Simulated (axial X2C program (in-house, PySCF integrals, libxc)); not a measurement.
# How the levels of RgF⁻ (d9 s2 p(π)0 orbitals) move with the bond length

Computed with an in-house all-electron X2C program for linear molecules (integrals from PySCF): two-component X2C with atomic mean-field Coulomb and Gaunt terms, basis Rg dyall-v3z, F dyall-av3z (cores contracted in-house). Orbitals come from Hartree–Fock averaged over the configuration Rg d9 s2 p(π)0; CI then distributes these electrons over the d, s, p(π) shells of Rg.

At R = 2.416 Å:

```tsv
Ω	energy (cm⁻¹)	g∥	configuration
1/2	0	1.43	98% d9 s2
3/2	3419	3.69	98% d9 s2
5/2	6033	6.01	98% d9 s2
1/2	19673	0.66	97% d9 s2
5/2	23949	6.83	99% d8 s2 p(π)1
3/2	24053	4.07	92% d8 s2 p(π)1 + 8% d9 s2
3/2	24687	2.39	89% d9 s2 + 10% d8 s2 p(π)1
1/2	25090	1.33	99% d8 s2 p(π)1
```

g∥ is the magnitude of 2⟨Lz + ge Sz⟩ for the +Ω component. The lowest 14 levels at most are listed.

At R = 2.851 Å:

```tsv
Ω	energy (cm⁻¹)	g∥	configuration
1/2	0	1.30	98% d9 s2
3/2	1603	3.66	98% d9 s2
5/2	3356	6.00	99% d9 s2
1/2	19484	0.74	98% d9 s2
3/2	22035	2.36	98% d9 s2
5/2	22843	6.67	99% d8 s2 p(π)1
3/2	22912	3.99	99% d8 s2 p(π)1
1/2	23213	1.33	99% d8 s2 p(π)1
7/2	23770	9.21	100% d8 s2 p(π)1
```

The lowest level lies 2748 cm⁻¹ above the lowest at the first distance.

(1) How does the gap from the lowest to the fifth level change between the two distances?

Dynamic correlation is missing, so gaps between terms are too wide and other configurations may lie lower; the lowest level listed is that of this model, not necessarily the ground state. For d shells the ligand-field splittings (σ, π, δ) and their order can be off by a thousand cm⁻¹ or more. At most 4 roots were kept for each Ω > 0 (twice that for Ω = 0) within 3.2 eV of the lowest, so higher up levels can be missing between those listed; levels with Ω > 0 are doubly degenerate and listed once, Ω = 0 levels singly. Some active spinors are only partly of the character that their shell is named for, so the shell names and counts are nominal. States that fill the shells left empty in the average are placed too high. For an anion, levels above electron detachment are held by the basis set.

Results:

(1) From 23949 to 22035 cm⁻¹, a factor of 0.92.

Cost: two timed runs behind this (inputs of 2 atoms) took 5.8 s of wall time each, on one thread of Arm Neoverse N1. The hosts were shared with other jobs.
